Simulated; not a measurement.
Values are calculated unless marked as measured or tabulated.
Og, 118 electrons, occupied as [Rn] 5f14 6d10 7s2 7p5 7d1 (a chosen configuration; the ground configuration is not known). Code: a radial shooting solver on a logarithmic mesh with Libxc functionals. Model: scalar-relativistic Kohn-Sham, SCAN, spin-polarised, spherical densities, finite nucleus; open shells are filled with parallel spins first (spin-orbit coupling, left out, can overturn this in heavy ions); meta-GGA in the generalised Kohn-Sham scheme; Fermi nuclear charge, rms radius 6.14 fm (estimated from 0.836 A^(1/3) + 0.57 fm).

Radial electron density D(r) = 4 pi r^2 rho(r):

r (bohr),D(r) (e/bohr),spin D(r)
0.001462,127.6,-0.000256
0.001743,143.2,-0.000257
0.002078,158.3,-0.000237
0.002478,172.2,-0.000184
0.002932,183.3,-0.0000895
0.003496,191.4,0.0000786
0.004168,195.1,0.000346
0.004971,193.6,0.000749
0.005927,187.0,0.00133
0.007068,176.8,0.00215
0.008428,165.8,0.00324
0.01005,158.2,0.00459
0.01198,158.5,0.00616
0.01429,170.3,0.00774
0.01704,193.2,0.00898
0.02032,221.7,0.00931
0.02423,245.2,0.00818
0.02889,252.5,0.00541
0.03445,239.4,0.00178
0.04108,214.8,-0.000604
0.04899,198.9,0.000877
0.05841,207.6,0.00705
0.06965,235.5,0.0143
0.08306,253.3,0.0151
0.09904,236.2,0.00684
0.1172,198.2,-0.000671
0.1397,175.4,0.00601
0.1666,187.5,0.0241
0.1986,200.5,0.0264
0.2369,173.4,0.00521
0.2825,120.1,0.00205
0.3368,87.73,0.0384
0.4016,86.68,0.0561
0.4789,87.58,0.0138
0.5711,71.93,-0.00521
0.681,51.09,0.0756
0.812,37.12,0.142
0.9683,28.58,0.0744
1.155,21.19,-0.0378
1.377,14.45,0.0443
1.642,9.497,0.283
1.958,6.318,0.516
2.334,4.213,0.613
2.784,2.617,0.508
3.319,1.426,0.332
3.958,0.6756,0.210
4.682,0.3138,0.152
5.583,0.1694,0.130
6.658,0.1234,0.117
7.939,0.1001,0.0993
9.467,0.07574,0.0757
11.29,0.04887,0.0489
13.46,0.02516,0.0252
16.05,0.009755,0.00976
19.14,0.002715,0.00271
22.82,0.0005252,0.000525

D(r) has 5 maxima, at r = 0.00434, 0.0282, 0.0837, 0.195, 0.446 bohr, and minima at 0.0110, 0.0506, 0.142, 0.365 bohr, inside which lie 1.76, 10.38, 30.18, 62.70 electrons.

The run behind this took 0.62 s of wall time on one thread (processor not recorded).
